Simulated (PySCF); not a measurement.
**Telling isomers of C4H5F3O2Si apart by NMR**

Computed data (PySCF 2.14): PBE0/pcSseg-1 with gauge-including orbitals, GFN2-xTB geometry. Single conformer, non-relativistic, rapidly exchanging positions averaged, in vacuum.

Referencing at the same level of theory: ¹H (31.72 ppm) and ¹³C (186.93 ppm) vs TMS. Splittings of carbon signals by F and P are missing where no couplings were computed. Where no couplings were computed, multiplicities follow the n + 1 count of equivalent neighbours, and m marks all less simple cases (inequivalent or close neighbours, rings, F or P nearby). Shifts are as computed. Against solution values, carbons near 30 ppm lie about +3 ppm off and those near 130 ppm about +5 ppm. Of 1309 compounds with measured shifts, 239 miss one by over three times the rms of a fit or turn the order of signals round; such compounds aren't used in these exercises.

(1) Tabulate the signals of `O=C[SiH2]CC(=O)C(F)(F)F`, `O=CO[SiH2]CC(F)=C(F)F`, `O=CO/C([SiH3])=C\C(F)(F)F`, `O=C/C(=C/C(F)(F)F)O[SiH3]` and their relative energies.

(2) What is the quickest way to tell O=CO/C([SiH3])=C\C(F)(F)F from O=C/C(=C/C(F)(F)F)O[SiH3]?

(3) What is the quickest way to tell O=CO[SiH2]CC(F)=C(F)F from O=CO/C([SiH3])=C\C(F)(F)F?

(4) What is the quickest way to tell O=C[SiH2]CC(=O)C(F)(F)F from O=CO[SiH2]CC(F)=C(F)F?

Answers

(1) 
```json
{"SMILES": "O=C[SiH2]CC(=O)C(F)(F)F", "carbon types": "2×C 1×CH 1×CH2", "δC": "242.9, 198.3, 126.2, 27.9", "δH": "12.21 (t, 1H), 4.22 (m, 2H), 2.96 (t, 2H)", "E rel. (kcal/mol)": "17.4"}
{"SMILES": "O=CO[SiH2]CC(F)=C(F)F", "carbon types": "2×C 1×CH 1×CH2", "δC": "166.4, 165.3, 135.2, 15.9", "δH": "8.06 (s, 1H), 5.23 (t, 2H), 2.28 (m, 2H)", "E rel. (kcal/mol)": "0.0"}
{"SMILES": "O=CO/C([SiH3])=C\\C(F)(F)F", "carbon types": "2×C 2×CH", "δC": "166.3, 165.3, 131.1, 126.2", "δH": "8.17 (s, 1H), 6.02 (m, 1H), 4.61 (s, 3H)", "E rel. (kcal/mol)": "14.1"}
{"SMILES": "O=C/C(=C/C(F)(F)F)O[SiH3]", "carbon types": "2×C 2×CH", "δC": "190.5, 158.1, 132.7, 115.5", "δH": "9.93 (s, 1H), 6.29 (m, 1H), 5.40 (s, 3H)", "E rel. (kcal/mol)": "8.2"}
```

Energies are electronic energies at PBE0/pcSseg-1 on these geometries, without zero-point or thermal terms, each for the one conformer computed, which needn't be the lowest.

(2) Both give the same number of carbon signals, with the same numbers of each carbon type, so the positions decide. The first has an ester carbonyl carbon (CH) at 166.3 ppm, the second an aldehyde carbonyl carbon (CH) at 190.5 ppm. In the proton spectra the most deshielded non-exchanging signals are 8.17 (s, 1H) and 9.93 (s, 1H).

(3) Both give the same number of carbon signals, but DEPT or the intensities differ. The first has an allylic sp3 CH2 bonded to Si at 15.9 ppm, the second a β carbon of an enol-ether or enamine type C=C (CH) at 126.2 ppm. Their most deshielded carbons lie at 166.4 and 166.3 ppm.

(4) Both give the same number of carbon signals, with the same numbers of each carbon type, so the positions decide. The first has a carbonyl carbon (CH) at 242.9 ppm, the second a carbonyl carbon (CH) at 165.3 ppm. Their most deshielded carbons lie at 242.9 and 166.4 ppm. In the proton spectra the most deshielded non-exchanging signals are 12.21 (t, 1H) and 8.06 (s, 1H).

Run times: 4 timed runs behind this (PBE0/pcSseg-1 NMR shielding; inputs of 15 atoms) needed 63 s to 2.4 min of wall time each, on one thread of Arm Neoverse N1 or Intel Xeon at 2.5 GHz. The hosts were shared with other jobs, which can slow a run.
